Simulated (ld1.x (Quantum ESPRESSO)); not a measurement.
# francium (Fr) PAW: all-electron and pseudo phase curves

francium, PAW, made with ld1.x (Quantum ESPRESSO) 7.5 (Wu–Cohen, scalar-relativistic). Core [Xe] 4f14 5d10 6s2, reference 6p6 6d0 7s0 7p0 (charge +1). Waves: 7s (bound, empty): rcut 2.50, rcutus 3.50 bohr; 7s channel at 1.1 Ry: rcut 2.50, rcutus 3.50 bohr; 6p (bound): rcut 3.35, rcutus 4.10 bohr; 7p (bound, empty): rcut 3.35, rcutus 4.10 bohr; 6d (bound, empty): rcut 3.80, rcutus 4.75 bohr; 6d channel at 0.2 Ry: rcut 3.80, rcutus 4.75 bohr. Local part: all-electron potential smoothed inside 3.70 bohr (lloc = -1). Core correction: Bessel-smoothed model core inside 3.55 bohr. Augmentation charge: PSQ, inside the norm-conserving radii.

The phase is arctan(r·u′/u) with u = r·R(r), unwrapped; energies in Ry, scanned from -3 to 5 Ry. A pole is an energy at which the radial function vanishes at the test radius. The pseudo phase is shifted by a multiple of π to meet the all-electron one at the reference energy, and phase errors are pseudo minus all-electron; the curves can meet again beyond the range given. Levels narrower than the energy grid can be missing from the lists of poles. Where the grid stepped over a known ghost or core level, its pole and its step of π were put in at the level’s energy.

```csv
channel,radius (bohr),reference energy (Ry),"poles, all-electron","poles, pseudo",unbroken range about the reference energy with phases within 0.05 rad,phase error 1 Ry above the reference energy (rad)
s,5.16,-0.43,"-2.48, -0.02, 2.29","-0.02, 2.13",-2.5 to 2.5,-0.004
p,5.16,-0.24,"-1.27, 0.58, 3.11","-1.27, 0.57, 3.49",below 1.6,-0.004
d,5.16,-0.29,"-0.09, 1.65, 4.44","-0.09, 1.69",below 2.4,+0.008
```

The ghost test of this file was not conclusive. Its overlap operator is not positive definite in a basis up to 400 Ry (lowest eigenvalue s -0.02, p -0.11, d -0.02), so the file is unfit for use: the generalised eigenproblem breaks down once the basis is large enough, and its test numbers describe a broken file.

Phases in the s channel:

```csv
E (Ry),all-electron,pseudo
-3.00,4.588,1.446
-2.76,4.580,1.439
-2.52,4.567,1.431
-2.28,1.423,1.422
-2.04,1.410,1.410
-1.80,1.395,1.394
-1.56,1.373,1.373
-1.32,1.342,1.341
-1.08,1.288,1.287
-0.84,1.169,1.168
-0.60,0.657,0.656
-0.36,-1.158,-1.158
-0.12,-1.512,-1.513
0.12,-1.632,-1.634
0.36,-1.724,-1.726
0.60,-1.855,-1.859
0.84,-2.233,-2.240
1.08,-3.820,-3.820
1.32,-4.417,-4.420
1.56,-4.566,-4.572
1.80,-4.635,-4.646
2.04,-4.678,-4.696
2.28,-4.711,-4.739
2.52,-4.740,-4.789
2.76,-4.769,-4.867
3.00,-4.805,-5.074
3.24,-4.856,-6.541
3.48,-4.955,-7.530
3.72,-5.285,-7.685
3.96,-6.991,-7.747
4.20,-7.571,-7.781
4.44,-7.700,-7.804
4.68,-7.758,-7.822
4.92,-7.792,-7.836
```

Timing: the calculation behind this took 2.1 s of wall time on one thread (processor not recorded).
